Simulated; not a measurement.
Two members of one family (Series (Cl2AlX)2), computed with an electronic-structure code in the gas phase. The two geometries come from different levels. A negative affinity means that the extra electron isn't bound at that geometry and level; within about 0.2 eV of zero the sign isn't settled. Binding counts from free atoms in the multiplicity of their measured ground term, without zero-point energy. Sets without diffuse functions give affinities that are too small. A dash marks a value that wasn't run or was left out as unsound. The structures are stationary points that may keep the symmetry of their start. Remarks come from the PBE and PBE0 runs and from stability tests at other levels; not every state was tested. A HOMO above zero means that the electron is unbound at that level and held by the basis, or that self-interaction error raises the level; the energy of removing that electron tells which.

First: (Cl2Al-mu-NCS)2 (singlet, charge 0, PBE0-D4/def2-SVP geometry).

Cartesian coordinates in Å:
```
Al -0.111 -0.230 -1.416
Cl -1.787 0.469 -2.458
Cl 1.401 -1.261 -2.433
N 0.615 1.129 -0.231
C 1.206 2.182 -0.448
S 1.954 3.510 -0.722
Al 0.092 0.240 1.415
Cl -1.439 1.275 2.400
Cl 1.753 -0.444 2.491
N -0.615 -1.130 0.231
C -1.179 -2.196 0.448
S -1.891 -3.544 0.722
```

```
               level  HOMO (eV)  LUMO (eV)  gap (eV)  vertical EA (eV)  binding per atom (eV)
     PBE-D4/def2-SVP      -7.39      -3.39      3.99                 –                   4.61
    PBE-D4/def2-TZVP      -7.48      -3.53      3.95              1.46                   4.56
    PBE0-D4/def2-SVP      -8.68      -2.65      6.03                 –                   4.44
   PBE0-D4/def2-TZVP      -8.69      -2.72      5.97              1.33                   4.41
r2SCAN0-D4/def2-TZVP      -8.90      -2.62      6.27              1.33                   4.30
```

Remarks: HOMO above zero (-1 doublet).

Second: (Cl2Al-mu-NHMe)2 (singlet, charge 0, PBE-D4/def2-SVP geometry).

Cartesian coordinates in Å:
```
Al 0.526 -1.342 -0.185
Cl 0.820 -2.708 -1.790
Cl 1.079 -1.866 1.798
N 1.221 0.426 -0.666
C 2.284 1.046 0.167
Al -0.592 1.169 -0.629
Cl -1.177 1.777 -2.582
Cl -0.850 2.468 1.032
N -1.294 -0.619 -0.239
C -2.194 -0.813 0.928
H 1.541 0.395 -1.648
H 3.221 0.456 0.124
H 2.498 2.082 -0.164
H 1.952 1.086 1.221
H -1.764 -0.978 -1.086
H -1.703 -0.431 1.842
H -3.147 -0.262 0.795
H -2.421 -1.887 1.084
```

Question: Estimate the same table for the second.

Answer: 
```tsv
level	HOMO (eV)	LUMO (eV)	gap (eV)	vertical EA (eV)	binding per atom (eV)
PBE-D4/def2-SVP	-7.23	-0.80	6.43	–	3.97
PBE-D4/def2-TZVP	-7.38	-1.15	6.23	-0.60	3.93
PBE0-D4/def2-SVP	-8.71	0.02	8.73	–	3.92
PBE0-D4/def2-TZVP	-8.79	-0.32	8.47	-0.89	3.88
r2SCAN0-D4/def2-TZVP	-9.02	-0.05	8.97	-1.05	3.83
```

Remarks: HOMO above zero (-1 doublet).

Wall-clock times: PBE-D4/def2-SVP single point (2 runs, 12 to 18 atoms), 3.6 to 4.1 s each; PBE0-D4/def2-SVP single point (2 runs, 12 to 18 atoms), 5.5 to 7 s each; PBE-D4/def2-TZVP single point (6 runs, 12 to 18 atoms), 7.5 to 68 s each; PBE0-D4/def2-SVP relaxation (12 atoms), 26 s; PBE-D4/def2-SVP relaxation (18 atoms), 29 s; PBE0-D4/def2-TZVP single point (8 runs, 12 to 18 atoms), 18 s to 2 min each; r2SCAN0-D4/def2-TZVP single point (5 runs, 12 to 18 atoms), 24 to 97 s each. They ran on 4 threads of Arm Neoverse V2. Launch command: `dft run in.yaml --threads 4 --pin off --events-out ev --progress --plain --max-ram 6963MiB`. Each time covers all that its run computed. The hosts were shared, and the program was a development build.
